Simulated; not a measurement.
Molecule: CF (charge +1, singlet). 
Coordinates optimised at B3LYP-D3(BJ)/def2-TZVP:
```
C
F 1 1.1559
```
Charge +1, spin multiplicity 1.

Basis-set convergence of Hartree-Fock and CCSD correlation energies (hartree) with the program. Conventions: valence correlation only, UHF/UKS for unpaired electrons, spin-orbit terms neglected. No relativistic terms.

```tsv
basis	functions	E(HF)	E(corr, CCSD)
def2-SVP	28	-136.72732	-0.28912
def2-TZVPP	62	-136.90680	-0.35865
def2-QZVPP	114	?	?
```

Question: Fill in the missing entries.

Answer: 
- def2-QZVPP, E(HF): -136.91323
- def2-QZVPP, E(corr, CCSD): -0.38451
